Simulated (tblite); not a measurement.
Compound: C3H13OPSi3.
Numbering: `[O:1]=[CH:2][SiH2:3][C@@H:4]([CH2:5][SiH3:6])[SiH2:7][PH2:8]` (hydrogens: H9 on C2; H10, H11 on Si3; H12 on C4; H13, H14 on C5; H15, H16, H17 on Si6; H18, H19 on Si7; H20, H21 on P8)

The geometry is computed with GFN2-xTB (gas phase).

Question: What internal coordinates does the optimisation give?

Answer: 
```
                     bond  length (Å)
                    O1=C2       1.205
                   C2–Si3       1.918
                   Si3–C4       1.896
                    C4–C5       1.537
                   C5–Si6       1.902
                   C4–Si7       1.921
                   Si7–P8       2.248
                    C2–H9       1.112
                  Si3–H10       1.466
                  Si3–H11       1.467
                   C4–H12       1.097
                   C5–H13       1.097
                   C5–H14       1.092
Si6–H15, Si6–H16, Si6–H17       1.465
                  Si7–H18       1.460
                  Si7–H19       1.473
           P8–H20, P8–H21       1.383
```

Bonds in one row agree within 0.01 Å and their mean is given. A selection of angles:
```
     angle  degrees
 O1–C2–Si3    123.7
 C2–Si3–C4    107.9
 Si3–C4–C5    113.8
Si3–C4–Si7    112.0
 C5–C4–Si7    108.5
 C4–C5–Si6    115.7
 C4–Si7–P8    104.6
```

Torsions: O1–C2–Si3–C4 -13° (synperiplanar); C2–Si3–C4–C5 -60° (synclinal); Si3–C4–C5–Si6 -71° (synclinal); Si3–C4–Si7–P8 170° (antiperiplanar).

Of the pairs four or more bonds apart, O1···Si7 is among the closest relative to their van der Waals radii: 3.46 Å, 95 % of the sum of Bondi's values. Si7 (SiH2 silicon) is distorted tetrahedral (angles from 104.6° to 112.9°). P8 (three-coordinate phosphorus) is pyramidal (angles 95.4°, 94.7° and 92.3°, sum 282.4°, 0.84 Å off the plane of its three neighbours). Si6 (SiH3 silicon) is tetrahedral (angles from 108.9° to 110.7°). The C–Si distances run from 1.896 Å (Si3–C4, drawn single) to 1.921 Å (C4–Si7, drawn single), a spread of 0.025 Å. Si3 (SiH2 silicon) is distorted tetrahedral (angles from 106.2° to 114.6°).

Point group: C1 (no symmetry element, even within 0.4 Å). Its lowest GFN2-xTB frequency is 7 cm⁻¹, too small to tell a flat minimum from a shallow saddle. The numbers are those of one conformer (O1–C2–Si3–C4 -13°, C2–Si3–C4–C5 -60°, Si3–C4–C5–Si6 -71°, Si3–C4–Si7–P8 170°, C4–Si7–P8–H -175° and -82°). 3 starts were optimised and ended at 0.00, 1.51 and 2.25 kcal/mol (GFN2-xTB); the lowest of these is shown.

The run took 3.7 s of wall time on an Intel Xeon at 2.50 GHz with one thread, no GPU, shared host with 64 logical CPUs at a one-minute load of 63. This is the geometry optimisation.
